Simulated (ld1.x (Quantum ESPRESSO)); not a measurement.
# Building the ultrasoft potential for antimony (PBE, scalar-relativistic).

Input for ld1.x (Quantum ESPRESSO) 7.5:

```
&input
   title='Sb', zed=51., rel=1, dft='PBE', iswitch=3,
   config='[Kr] 4d10 5s2 5p2',
   nld=2, rlderiv=2.45, eminld=-4.0, emaxld=5.0, deld=0.02
 /
 &inputp
   pseudotype=3, tm=.true., lloc=-2, rcloc=1.55,
   nlcc=.true., rcore=1.20,
   which_augfun='PSQ', rmatch_augfun=1.35,
   file_pseudopw='Sb.UPF', file_wfcaegen='ae.wfc', file_wfcncgen='nc.wfc', file_beta='beta', file_chi='chi', file_wfcusgen='us.wfc'
 /
4
5S  1  0   2.00   0.00  1.20  1.65  0.0
5S  1  0   0.00   2.75  1.20  1.65  0.0
5P  2  1   2.00   0.00  1.65  2.25  0.0
5P  2  1   0.00   1.75  1.65  2.25  0.0
 &test
   configts(1)='5s2 5p2'
 /
```

Command:

```bash
ld1.x < Sb.in > Sb.out
```

The program printed (shortened: banner, matrices, multipoles, cross overlaps and the repeated all-electron block are left out):

```
[... start of the log left out ...]
     ------------------------ End of All-electron run ------------------------

     --------------------- Generating US pseudopotential ---------------------

      Generating local potential from pseudized AE potential:
      Matching radius rcloc =   1.5500
      Enforcing V''(0)=0 (lloc=-2)

      Local pseudo, rcloc= 1.558 Estimated cut-off energy=    13.27 Ry

      Computing core charge for nlcc:

       r > 1.21 : true rho core
       r < 1.21 : rho core = a sin(br)/r    a=  17.40  b=   2.14

      Integrated core pseudo-charge :  14.07
      Wfc-us  5S rcutus= 1.638  Estimated cut-off energy=    15.46 Ry
      Wfc-us  5S rcutus= 1.638  Estimated cut-off energy=    21.27 Ry
      Wfc-us  5P rcutus= 2.266  Estimated cut-off energy=    14.59 Ry
      Wfc-us  5P rcutus= 2.266  Estimated cut-off energy=    21.29 Ry

     Q pseudized with Bessel functions
     Expected ecutrho=     135.4926 due to l1=  1   l2=  1

       Warning: n=1, l=0 expected 0 nodes, found 1
       Setting wfc to zero for this iteration
       (This warning will only be printed once per wavefunction)

       Zero norm: self consistency problem; state:  1 (l=  0, j=0.0)

 %%%%%%%%%%%%%%%%%%%%%%%%%%%%%%%%%%%%%%%%%%%%%%%%%%%%%%%%%%%%%%%%%%%%%%%%%%%%%%
     Error in routine chargeps (1):
     negative rho
 %%%%%%%%%%%%%%%%%%%%%%%%%%%%%%%%%%%%%%%%%%%%%%%%%%%%%%%%%%%%%%%%%%%%%%%%%%%%%%

     stopping ...
```

The run stopped because the pseudo-density turned negative during the self-consistent test, most likely because a state had been found with a wrong node count and its wave set to zero before.

The run took about 0.61 s on one core of a shared server CPU.
